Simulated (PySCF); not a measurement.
## UHF on At⁻ (astatine, charge -1)

Configuration: [Rn], closed-shell 1S. All numbers are calculated (PySCF 2.14, scalar relativity through the core potential, in aug-cc-pVQZ-PP with one added diffuse shell each of s, p, d, f, g type with ECP60MDF (8s8p6d4f3g, 117 functions)).

| Property | Result |
| --- | --- |
| Total energy | -261.439134 hartree |
| One-electron energy | -461.3935 hartree |
| Hartree (Coulomb) energy | 218.4586 hartree |
| Exchange energy | -18.5042 hartree |
| ⟨S²⟩ | 0.0000 |
| ⟨L²⟩ | 0.000 |
| Sum of ⟨r⟩ | 39.65 bohr |
| Sum of ⟨r²⟩ | 88.03 bohr² |

```json
{"shell": "5s", "electrons": "2", "mean orbital energy (eV)": "-204.96", "rms radius, mean of both spins (bohr)": "0.851"}
{"shell": "5p", "electrons": "6", "mean orbital energy (eV)": "-131.21", "rms radius, mean of both spins (bohr)": "0.960"}
{"shell": "5d", "electrons": "10", "mean orbital energy (eV)": "-42.000", "rms radius, mean of both spins (bohr)": "1.20"}
{"shell": "6s", "electrons": "2", "mean orbital energy (eV)": "-18.445", "rms radius, mean of both spins (bohr)": "2.20"}
{"shell": "6p", "electrons": "6", "mean orbital energy (eV)": "-3.166", "rms radius, mean of both spins (bohr)": "3.08"}
```

Energies and moments cover only the electrons outside the core potential. Spin-orbit coupling, which splits the p, d and f shells strongly at this Z, is absent.
